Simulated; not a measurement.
```yaml
crystal:
  periodic: [false, false, false]
  atoms:
    - {symbol: O, position_ang: [0.747993, 0.525571, -1.285669]}
    - {symbol: C, position_ang: [0.205417, 0.212262, -0.170818]}
    - {symbol: N, position_ang: [-0.537623, -0.884161, 0.085469]}
    - {symbol: B, position_ang: [-0.276054, 0.013956, 1.105312]}
    - {symbol: H, position_ang: [0.491313, -0.056827, -2.037249]}
    - {symbol: H, position_ang: [-0.454629, 0.174681, 2.309491]}
basis:
  gaussian: {orbitals: STO-3G, final_grid: {core_spheres: 1, valence_spheres: 1, degree: 3}}
hamiltonian: {xc: {name: r2SCAN}}
```

```sh
$ dft run in.yaml --threads 2 --pin off --events-out ev --progress --plain --max-ram 4352MiB
```

Shortened log:

```
Functional definition: r2SCAN
  name "r2SCAN"
  cite "Furness, Kaplan, Ning, Perdew & Sun, J. Phys. Chem. Lett. 11, 8208 (2020) doi:10.1021/acs.jpclett.0c02405"
  cite "Furness, Kaplan, Ning, Perdew & Sun, J. Phys. Chem. Lett. 11, 9248 (2020) doi:10.1021/acs.jpclett.0c03077"
  parent r2scan
  parameter k0 = 0.174
  parameter k1 = 0.065
  parameter a1 = 4.9479
  exchange = r2scan_x(k0 = k0, k1 = k1, a1 = a1)
  correlation = r2scan_c
307 factors; integrals over basis functions are off by at most 5.2e-5 eV
mean field evaluation 1: about -5207.1139 eV, gradient 2.5e1 eV
mean field evaluation 2: about -5200.0848 eV, gradient 5.6e1 eV
mean field evaluation 4: about -5209.0403 eV, gradient 2.3e0 eV
mean field evaluation 8: about -5188.6961 eV, gradient 1.4e1 eV
mean field evaluation 16: about -5189.3776 eV, gradient 8.6e-4 eV
mean field -5189.37757444 eV, -190.7061083741 hartree, gradient 4.3e-5 eV, S^2 0.000000; 0 other end points of the search recorded, 0 dependent functions left out
reference -5189.37757452 eV, -190.7061083771 hartree; 14, 14 occupied and 8, 8 virtual orbitals, 307 factors
Total energy: -5189.37757452 eV, -190.7061083771 hartree
```

(1) What is wrong with this run?

## Answers

(1) The integration grid is far too coarse. The run converged. The result belongs to that input, not to the molecule as meant.
